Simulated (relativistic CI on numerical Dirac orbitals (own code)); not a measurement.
Calculated at this level of theory: Dirac-Coulomb-Breit CI, orbitals from a KLI potential per configuration, model QED (radiative potential, 1s self-energy scaled to tabulated hydrogen-like ionisation energies up to Z = 110 and extrapolated), unscaled Slater integrals (own radial code, finite nucleus).

The strongest absorption lines from the ground level of an ion, among the configurations computed and to levels below about 1970 eV (vacuum wavelength in Å, gf): 9.7730 (2.2), 9.7929 (2.7), 9.8115 (4), 10.058 (0.088), 10.682 (0.87), 24.690 (2.8), 25.018 (1.4), 26.412 (0.22).

(1) Which ion is it?
A. Sg71+
B. Cn79+
C. Cn75+
D. Cn77+

Answers

(1) D. Cn77+ has 35 electrons and the ground level 4s²4p⁵ ²P°3/2; the strongest line goes to 4s²4p⁴4d ²D5/2. The pattern of lines fixes the number of electrons, and along that sequence the line energies rise steadily with the charge (about as its square where n changes within one kind of shell, about linearly where n is kept but much faster in heavy ions where fine structure, which grows about as Z⁴, sets the gap, and irregularly where shells cross), which fixes Z. Configurations outside the model, such as inner-shell arrays, can give stronger lines. At this charge energies of transitions that change n are usually good to better than 1 %, and those within a shell (Δn = 0) to a few per cent.

LS names give the leading component of a level, which can be under half, so a name can repeat, a term be missing and a line seem to break the LS rules.

Time and hardware: the run behind this needed 1.1 s of wall time on one thread of Intel Xeon 6975P-C (Granite Rapids). The host was shared with other jobs, which can slow a run.
